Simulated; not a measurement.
`C[AsH]C[SiH3]` + `[OH][Cd][F]` → `[F][Cd][O][SiH3]` + `C[AsH]C` at 600 K and 1 bar (ligand exchange at the Si–C bond).

Isolated molecules relaxed with PBE0-D4/def2-TZVP; ΔE leaves out vibrations. CBS: MP2 limit from def2 TZ/QZ plus the TZ coupled-cluster correction, frozen cores. Elements past krypton have def2 core potentials. For As, Cd outer-core shells are correlated without core-valence functions, which leaves a few kJ/mol of doubt a bond. Scalar relativity is left out up to krypton. Each species was taken in one conformer, which may not be the lowest.

| species | CCSD(T)/CBS energy (Eh) | H − E (kJ/mol) | S (J/(mol·K)) |
| --- | --- | --- | --- |
| `C[AsH]C[SiH3]` | -2605.60300 | 324.9 | 475.9 |
| `[OH][Cd][F]` | -343.29729 | 71.4 | 333.2 |
| `[F][Cd][O][SiH3]` | -633.61664 | 131.9 | 427.8 |
| `C[AsH]C` | -2315.32263 | 265.2 | 384.4 |

H − E and S are ideal-gas, rigid-rotor, harmonic terms from PBE0-D4/def2-TZVP, for one conformer and one mirror image of each species. 1 Eh = 2625.50 kJ/mol, R = 8.31446 J/(mol·K).

Question: By hand: ΔE, ΔH, ΔS and ΔG.

Answer: ΔE = (-633.61664) + (-2315.32263) − (-2605.60300) − (-343.29729) = -0.03898 Eh = -102.3 kJ/mol. Δ(H − E) = 131.9 + 265.2 − 324.9 − 71.4 = 0.8, so ΔH = -101.5 kJ/mol. ΔS = 427.8 + 384.4 − 475.9 − 333.2 = 3.1 J/(mol·K). ΔG = -101.5 − 600 × (3.1)/1000 = -103.4 kJ/mol.

Question: By hand: the equilibrium constant, and the temperature at which ΔG would vanish if ΔH and ΔS stayed fixed.

Answer: log₁₀ K = −ΔG/(RT ln 10) = 9.0. ΔH and −TΔS have one sign here, so there is no such temperature.

The number of gas molecules stays the same, so ΔS is small and ΔH decides. A doubt of 5 kJ/mol in ΔE shifts log₁₀ K by 0.4 here. Other conformers and mirror images would add mixing entropy, several J/(mol·K) or more a flexible species. Modes under 60 cm⁻¹, often nearly free rotors, make the harmonic entropy too high. These are equilibria of isolated gas molecules and say nothing of rates. Largest T1 diagnostic: 0.017 (customary marks: 0.02 for closed shells, 0.045 for open ones).

ΔS is within the doubt of such terms, so its sign, and with it that verdict, could turn.

Wall times of runs on species here (4 to 13 atoms): PBE0-D4/def2-TZVP relaxation (4 runs), 12 to 64 s each; PBE0-D4/def2-TZVP vibrational analysis (4 runs), 22 s to 3.7 min each. They ran on 2 to 4 threads of Arm Neoverse V2 or virtual AMD Turin (where recorded). Some hosts were shared, and the program was a development build.
